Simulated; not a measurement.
Reactions of C$_{2}$H$_{10}$SiSn (`[CH3][SnH]([CH3])[SiH3]`).

Computed with an electronic-structure code on PBE0-D4/def2-TZVP structures; ΔE is electronic, products minus reactants. CCSD(T)/CBS is the MP2 limit (def2-TZVPP, def2-QZVPP) plus CCSD(T) − MP2 in def2-TZVPP, frozen cores. This one scheme is used for every species. DFT in def2-TZVPP. def2 core potentials past Kr. For Ge, Sn outer-core shells are correlated without core-valence functions, which leaves a few kJ/mol of doubt a bond. Scalar relativity is left out up to krypton. Each species was taken in one conformer, which may not be the lowest.

| reaction | r2SCAN-D4 (kJ/mol) |
| --- | --- |
| `[CH3][SnH]([CH3])[SiH3]` → `[CH3][Sn][CH3]` + SiH₄ | 102 |
| `[CH3][SnH]([CH3])[SiH3]` + `CB(O)S` → `CB(S)O[SiH3]` + `[CH3][SnH2][CH3]` | -52 |
| `[CH3][SnH]([CH3])[SiH3]` + H₂O → `[CH3][SnH]([CH3])[OH]` + SiH₄ | -1 |
| `[CH3][SnH]([CH3])[SiH3]` + `[NH2][AlH][CH2][SiH3]` → `[CH3][SnH2][CH3]` + `[NH2][Al]([SiH3])[CH2][SiH3]` | 16 |
| `[CH3][SnH]([CH3])[SiH3]` + `CC(C)=N` → `CC(=N)C[SiH3]` + `[CH3][SnH2][CH3]` | 33 |
| `[CH3][SnH]([CH3])[SiH3]` + `C[O][Sn]([OH])([O]C)[O]C` → `C[O][Sn]([O]C)([O]C)[O]C` + `[CH3][SnH2][SiH3]` | 83 |
| `[CH3][SnH]([CH3])[SiH3]` → `C[CH2][SnH2][SiH3]` | 36 |
| `[CH3][SnH]([CH3])[SiH3]` → `C[SiH2][SnH2][CH3]` | -16 |
| `[CH3][SnH]([CH3])[SiH3]` + `[Cl][Ge][Cl]` → `[CH3][SnH]([SiH3])[Cl]` + `[CH3][Ge][Cl]` | 20 |
| `[CH3][SnH]([CH3])[SiH3]` + CH₄ → `[CH3][SnH]([CH3])[CH3]` + SiH₄ | 55 |

Q: Give the CCSD(T)/CBS values in the same order. (Estimate.)

A: the program gave: 101, -55, 0, 21, 34, 92, 40, -9, 17, 46 kJ/mol.

Largest T1 diagnostic: 0.014, for `C[O][Sn]([OH])([O]C)[O]C`.

Wall-clock times of runs on species here (3 to 21 atoms): PBE0-D4/def2-TZVPP single point (22 runs), 0.2 to 7 s each on 2 to 4 threads, plus one NVIDIA H100 GPU for 6 of the runs; PBE0-D4/def2-TZVP vibrational analysis (15 runs), 0.8 s to 4.8 min each on 2 to 4 threads. They ran on various AMD EPYC, Arm Neoverse and Intel Xeon processors (where recorded). Some hosts and some GPUs were shared, and the program was a development build.
